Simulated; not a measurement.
Consider the redistribution: `P[SiH2][AlH][Cl]` + `O=C=[N][AlH2]` → `O=C=[N][AlH][Cl]` + `[AlH2][SiH2]P`.

Isolated molecules relaxed with PBE0-D4/def2-TZVP; ΔE leaves out vibrations. CCSD(T)/CBS adds triple-zeta CCSD(T) − MP2 to the extrapolated MP2 energy (def2 sets, frozen cores). Functionals use def2-TZVPP. B3LYP here is the variant with VWN-RPA as its local correlation; programs differ in this. HSE06 is defined as in plane-wave codes. Each species was taken in one conformer, which may not be the lowest.

`P[SiH2][AlH][Cl]`:

```xyz
9

P    -0.527    0.648    1.964
Si   -0.863    0.617   -0.285
Al    0.749   -0.903   -1.285
Cl    2.723   -0.179   -1.391
H    -0.501   -0.767    2.100
H     0.888    0.748    1.864
H    -2.285    0.220   -0.492
H    -0.704    2.022   -0.752
H     0.520   -2.405   -1.723
```

`O=C=[N][AlH2]`:

```xyz
6

O    -2.372    0.745   -1.485
C    -1.417    0.447   -0.886
N    -0.438    0.141   -0.272
Al    1.012   -0.318    0.633
H     1.626    0.750    1.613
H     1.588   -1.765    0.397
```

`O=C=[N][AlH][Cl]`:

```xyz
6

O     0.962    2.771    0.089
C     0.649    1.651    0.065
N     0.341    0.494    0.042
Al   -0.285   -1.145   -0.020
Cl   -2.330   -1.397   -0.328
H     0.663   -2.374    0.152
```

`[AlH2][SiH2]P`:

Cartesian coordinates in Å:
```
Al 0.519 1.020 -1.656
Si 0.403 -0.661 0.129
P -1.566 -0.452 1.235
H -0.690 1.155 -2.677
H 1.772 1.986 -1.804
H 1.574 -0.624 1.051
H 0.370 -2.026 -0.476
H -1.156 -1.195 2.374
H -1.226 0.796 1.825
```

```tsv
level	ΔE (kJ/mol)	difference from CCSD(T)/CBS
r2SCANh-D4	9.2	0.0
HSE06-D4	9.8	0.6
PBE-QIDH	8.2	-1.0
revPBE	9.8	0.6
B3LYP	9.4	0.2
r2SCANh	8.8	-0.4
HF/def2-SVP	4.5	-4.7
CCSD/def2-SVP	6.1	-3.1
MP2/def2-QZVPP	9.8	0.6
HF/CBS(def2)	6.1	-3.1
CCSD(T)/CBS	9.2	0
```

Largest T1 diagnostic among the species: 0.016.

Leaving LDA and LC-ωPBE aside and taking each functional with its dispersion term where it has one, the values, not all of them listed here, spread over 3.9 kJ/mol, from PBE-QIDH to BLYP-D4.

CCSD(T)/CBS has its own doubt, a few kJ/mol and more with outer-core shells, so smaller differences from it don't rank the levels.

Wall-clock times of runs on species here (6 to 9 atoms): BLYP-D4/def2-TZVPP single point (4 runs), 1.2 to 2.5 s each; LC-wPBE/def2-TZVPP single point (2 runs), 1.6 to 2 s each; PBE0-D4/def2-TZVPP single point (4 runs), 1.4 to 3.3 s each; MP2/def2-QZVPP single point (4 runs), 9 to 18 s each; PBE0-D4/def2-TZVP relaxation (4 runs), 9 to 40 s each; PBE0-D4/def2-TZVP vibrational analysis (4 runs), 50 s to 1.8 min each. They ran on 2 threads of various AMD EPYC and Intel Xeon processors (where recorded). Some hosts were shared, and the program was a development build.
